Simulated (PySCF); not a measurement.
## Ga(CNMe)F3: computed shieldings and shifts

Ga(CNMe)F3, C2H3F3GaN, point group C1.

Bonds: Ga1-C2 2.111 Å, Ga1-F8 1.754 Å, Ga1-F9 1.754 Å, Ga1-F10 1.754 Å, C2-N3 1.155 Å, N3-C4 1.409 Å. C4 carries H5, H6, H7.

GIAO calculations in PySCF 2.14.0 with density-fitted response routines on the PBE0-D3(BJ)/def2-SVP structure: isolated species, non-relativistic, equivalent atoms averaged; basis pcSseg-1 (pcSseg-2 on Ga).

(1) Give the isotropic shieldings (ppm) with B3LYP, PBE, PBE0.

(2) And the chemical shifts, against references computed in the same way?

(3) Which part of the shielding of Ga1 depends on the functional?

(4) What couplings does PBE/pcJ-1 (pcSseg-1 on Ga) (spin–dipole term only in couplings to heteroatoms) give?

Answers

(1) 
```
             atoms                       environment  B3LYP    PBE   PBE0
               Ga1               Ga bonded to C, 3 F   1630   1577   1647
         F8/F9/F10             fluorine bonded to Ga  367.3  344.3  375.4
                N3            nitrogen bonded to 2 C   84.8   88.4   88.3
                C2            carbon bonded to Ga, N   38.8   44.1   42.6
                C4           carbon bonded to N, 3 H  153.1  154.2  158.1
          H5/H6/H7  hydrogen on a carbon bonded to N  27.96  27.81  27.84
HOMO–LUMO gap (eV)                                 –   7.82   5.26   8.41
```

(2) 
| atoms | nucleus, reference | B3LYP | PBE | PBE0 |
| --- | --- | --- | --- | --- |
| Ga1 | $^{71}$Ga, [Ga(H2O)6]3+ | 169 | 170 | 170 |
| F8/F9/F10 | $^{19}$F, CFCl3 | -195.3 | -199.6 | -198.1 |
| N3 | $^{15}$N, NH3 | 178.7 | 176.7 | 177.4 |
| C2 | $^{13}$C, TMS | 140.5 | 135.9 | 141.9 |
| C4 | $^{13}$C, TMS | 26.1 | 25.8 | 26.3 |
| H5/H6/H7 | $^{1}$H, TMS | 3.42 | 3.39 | 3.42 |

(3) Diamagnetic: B3LYP 2642, PBE 2644, PBE0 2642 ppm; paramagnetic: B3LYP -1013, PBE -1066, PBE0 -995 ppm. The diamagnetic part, set mainly by inner electrons, hardly moves; the paramagnetic part goes with low-lying magnetically allowed excitations and carries the spread.

(4) $^{1}J$(C4,H5) = 140.3, $^{1}J$(C2,N3) = -27.5, $^{1}J$(N3,C4) = -12.4, $^{2}J$(F8,F9) = -110.5, $^{2}J$(C2,F8) = 28.3, $^{2}J$(H5,H6) = -15.2, $^{2}J$(C2,C4) = -4.0, $^{2}J$(N3,H5) = 2.5, $^{3}J$(C2,H5) = 4.0 Hz (averaged over equivalent pairs; isotopes $^{13}$C, $^{1}$H, $^{15}$N, $^{19}$F).

Relativistic effects, spin–orbit coupling among them, are left out; they matter for Ga and for the light atoms bonded to it. Unscaled 19F shifts against computed CFCl3 carry errors that often reach 10 to 50 ppm. Experimental scales use liquid or dissolved standards, which lie at an offset from isolated NH3 (liquid NH3: subtract about 20 ppm). Unscaled 15N shifts of sp2 nitrogen come out 20 to 40 ppm too high even then.

Wall time of the runs with 10 atoms in the input: B3LYP/pcSseg-1 Ga:pcSseg-2 NMR shielding, 14 s; PBE/pcSseg-1 Ga:pcSseg-2 NMR shielding, 19 s; PBE0/pcSseg-1 Ga:pcSseg-2 NMR shielding, 19 s; PBE/pcJ-1 Ga:pcSseg-1 indirect spin-spin coupling, 24 s. They ran on one thread of Intel Xeon 6975P-C. Each time covers all that its run computed. The hosts were shared with other jobs.
